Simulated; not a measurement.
`BCOC(F)=[Se]` + `FCS` → `BCSCF` + `OC(F)=[Se]`  (substitution at a C–O bond)

Calculated with an electronic-structure code (gas phase, PBE0-D4/def2-TZVP geometries, no zero-point term in ΔE). CCSD(T)/CBS adds triple-zeta CCSD(T) − MP2 to the extrapolated MP2 energy (def2 sets, frozen cores). DFT in def2-TZVPP. For Se outer-core shells are correlated without core-valence functions, which leaves a few kJ/mol of doubt a bond. Scalar relativity is left out up to krypton. One conformer a species, not always the lowest.

```json
{"level": "PBE-D4", "ΔE (kJ/mol)": "-38.1", "difference from CCSD(T)/CBS": "-2.0"}
{"level": "r2SCAN-D4", "ΔE (kJ/mol)": "-37.4", "difference from CCSD(T)/CBS": "-1.3"}
{"level": "B2PLYP", "ΔE (kJ/mol)": "-33.4", "difference from CCSD(T)/CBS": "2.7"}
{"level": "PBE", "ΔE (kJ/mol)": "-38.0", "difference from CCSD(T)/CBS": "-1.9"}
{"level": "r2SCAN", "ΔE (kJ/mol)": "-37.5", "difference from CCSD(T)/CBS": "-1.4"}
{"level": "PBE0", "ΔE (kJ/mol)": "-38.9", "difference from CCSD(T)/CBS": "-2.8"}
{"level": "HF/def2-TZVPP", "ΔE (kJ/mol)": "-29.0", "difference from CCSD(T)/CBS": "7.1"}
{"level": "SCS-MP2/def2-TZVPP", "ΔE (kJ/mol)": "-34.8", "difference from CCSD(T)/CBS": "1.3"}
{"level": "CCSD(T)/def2-TZVPP", "ΔE (kJ/mol)": "-33.5", "difference from CCSD(T)/CBS": "2.6"}
{"level": "SCS-MP2/def2-QZVPP", "ΔE (kJ/mol)": "-36.4", "difference from CCSD(T)/CBS": "-0.3"}
{"level": "CCSD(T)/CBS", "ΔE (kJ/mol)": "-36.1", "difference from CCSD(T)/CBS": "0"}
```

Largest T1 diagnostic among the species: 0.016.

In def2-TZVPP, CCSD(T) changes the Hartree–Fock value by −4.5 kJ/mol (the triples alone add −0.5 kJ/mol) and MP2 changes it by −9.8 kJ/mol.

CCSD(T)/CBS has its own doubt, a few kJ/mol and more with outer-core shells, so smaller differences from it don't rank the levels.

Wall-clock times of runs on species here (5 to 11 atoms): PBE-D4/def2-TZVPP single point (4 runs), 1.4 to 3.7 s each; r2SCAN-D4/def2-TZVPP single point (4 runs), 2.8 to 7.5 s each; PBE0-D4/def2-TZVP relaxation (4 runs), 13 s to 1.9 min each; CCSD(T)/def2-TZVPP single point (4 runs), 14 s to 7.7 min each. They ran on 2 to 4 threads of Arm Neoverse V1 or Arm Neoverse V2. The hosts were shared with other jobs. The program was a development build.
